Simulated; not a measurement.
```yaml
crystal:
  periodic: [false, false, false]
  atoms:
    - {symbol: C, position_ang: [-0.913600, -0.180697, 0.632074]}
    - {symbol: Nb, position_ang: [0.859560, 0.073956, -0.498328]}
    - {symbol: F, position_ang: [2.084451, -1.184228, 0.092077]}
    - {symbol: S, position_ang: [0.244014, -0.356972, -2.486965]}
    - {symbol: Cl, position_ang: [1.477886, 2.255448, -0.300025]}
    - {symbol: H, position_ang: [-1.293015, -1.201928, 0.535203]}
    - {symbol: H, position_ang: [-0.679544, 0.026557, 1.683344]}
    - {symbol: H, position_ang: [-1.687651, 0.510565, 0.286919]}
basis:
  gaussian: {orbitals: def2-mTZVP}
hamiltonian: {xc: {name: B3LYP}}
multiplicity: 3
output: {forces: true}
```

```sh
$ dft run in.yaml --threads 4 --pin off --events-out ev --progress --plain --max-ram 10444MiB
```

Task: How does the program answer? (Best estimate.)

Result: the program gave: The input was rejected before any iteration.
```
Error: YAML parse error: error: line 15 column 1: unknown field `multiplicity`, expected one of crystal, accuracy, basis, kpoints, hamiltonian, magnetization, projection, total_charge, correlation, batch, efield, external_charges, scf, relax, neb, saddle, md, ramp, phonons, dielectric, real_time, elastic, magnetic_configurations, gw, evaluate, workflow, output, checkpoint, execution
13 |   gaussian: {orbitals: def2-mTZVP}
14 | hamiltonian: {xc: {name: B3LYP}}
15 | multiplicity: 3
16 | output: {forces: true}
```

B3LYP here is the variant with VWN-RPA as its local correlation; programs differ in this.
